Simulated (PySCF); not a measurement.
**Pa⁸⁷⁺: ionisation energy**

Pa⁸⁷⁺ [He] 2s2 (1S) → Pa⁸⁸⁺ [He] 2s1 (2S), as a difference of total energies. Calculation: PySCF 2.14, in an even-tempered Gaussian basis (18 s from 78 bohr⁻², ratio 2.2; 8 p from 120 bohr⁻², ratio 2.4; 5 d from 360 bohr⁻², ratio 2.4; 5 f from 530 bohr⁻², ratio 2.4; 4 g from 800 bohr⁻², ratio 2.4); the spin-free X2C one-electron Hamiltonian (Gaussian nucleus). Correlated levels: nothing frozen; virtual orbitals above 40 to 60 times the deepest correlated orbital energy dropped. The calculations carry no spin-orbit coupling.

```csv
method,ionisation energy (eV)
UHF,31575.9
LDA,31559.7
PBE,31589.5
PBE0,31586.4
r2SCAN,31573.1
r2SCANh,31573.5
BP86,31590.9
MP2 (all electrons),31579.8
SCS-MP2 (all electrons),31580.5
```

Question: How much does correlation contribute at MP2 (all electrons)?

Answer: 31579.8 − (31575.9) = 3.9 eV, measured against UHF.

For this ion Breit and QED terms and the two-electron picture change, all absent here, outweigh the differences among the correlated methods.

For comparison: 31520 ± 250 eV (theoretical estimate listed by NIST; NIST Atomic Spectra Database, ionization energies).
